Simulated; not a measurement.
The numbers below are computed, except where a source is named.
Species: the polonium ion Po37+. Configuration: [Kr] 4d10 6s1 (not the ground configuration). Level of theory: Dirac Kohn-Sham, PBE, spin-unpolarised, spherical densities, finite nucleus; Fermi nuclear charge, rms radius 5.5628 fm (a radial shooting solver on a logarithmic mesh with Libxc functionals).

Unscreened Slater integrals over Kohn-Sham orbitals (eV). Large and small components are both included.

integral,value
"F0(6s1/2,6s1/2)",24.842
"F0(6s1/2,4d5/2)",32.020
"G2(6s1/2,4d5/2)",1.8365
"F0(6s1/2,4d3/2)",32.118
"G2(6s1/2,4d3/2)",1.8153
"F0(6s1/2,4p3/2)",31.991
"G1(6s1/2,4p3/2)",1.6482
"F0(4d5/2,4d5/2)",66.147
"F2(4d5/2,4d5/2)",33.696
"F4(4d5/2,4d5/2)",22.922
"F0(4d5/2,4d3/2)",66.819
"F2(4d5/2,4d3/2)",33.962
"G2(4d5/2,4d3/2)",33.749
"G4(4d5/2,4d3/2)",22.966
"F0(4d5/2,4p3/2)",65.834
"F2(4d5/2,4p3/2)",33.674
"G1(4d5/2,4p3/2)",41.624
"G3(4d5/2,4p3/2)",26.711
"F0(4d3/2,4d3/2)",67.522
"F2(4d3/2,4d3/2)",34.283
"F0(4d3/2,4p3/2)",66.485
"F2(4d3/2,4p3/2)",33.879
"G1(4d3/2,4p3/2)",41.346
"G3(4d3/2,4p3/2)",26.615
"F0(4p3/2,4p3/2)",65.714
"F2(4p3/2,4p3/2)",34.157

The calculation behind this took 0.15 s on one thread of Arm Neoverse N1. The host was shared with other jobs.
